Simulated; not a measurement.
Results of a calculation; reference values are marked as such.
All-electron atom: Db in [Rn] 5f14 6d3 7s1 7p1 (not the ground configuration). Code: a radial shooting solver on a logarithmic mesh with Libxc functionals. Model: scalar-relativistic Kohn-Sham, BLYP, spin-polarised, spherical densities, point nucleus; open shells are filled with parallel spins first (spin-orbit coupling, left out, can overturn this in heavy ions).

Normalised radial functions P(r) = r R(r), r in bohr:

r         6p down  5f down    6d up
0.001785   0.0098   0.0000   0.0001
0.002932   0.0207   0.0000   0.0002
0.004814   0.0425   0.0000   0.0008
0.007905   0.0821   0.0002   0.0029
0.01298    0.1415   0.0009   0.0097
0.02132    0.1940   0.0048   0.0292
0.03501    0.1486   0.0239   0.0740
0.05749   -0.0846   0.0985   0.1348
0.0944    -0.2649   0.3045   0.1155
0.155      0.1108   0.5940  -0.0906
0.2546     0.3066   0.4637  -0.1751
0.418     -0.4502  -0.4652   0.1916
0.6865    -0.0302  -1.1535   0.1938
1.127      0.9709  -0.8149  -0.4090
1.851      0.6506  -0.2742  -0.6939
3.016      0.1303  -0.0458  -0.4928
4.952      0.0060  -0.0027  -0.1804
8.132      0.0000  0.0000  -0.0286
13.35      0.0000  0.0000  -0.0013

6p down: eigenvalue -37.546 eV, 4 radial nodes at r = 0.0497, 0.141, 0.317, 0.695 bohr, <r> = 1.41 bohr, 90 % of the charge inside 2.03 bohr. 5f down: eigenvalue -24.436 eV, 1 radial node at r = 0.338 bohr, <r> = 0.897 bohr, 90 % of the charge inside 1.39 bohr. 6d up: eigenvalue -4.781 eV, 3 radial nodes at r = 0.129, 0.335, 0.820 bohr, <r> = 2.44 bohr, 90 % of the charge inside 3.83 bohr.

Timing: the run behind this took 0.65 s (wall time) on one thread (processor not recorded).
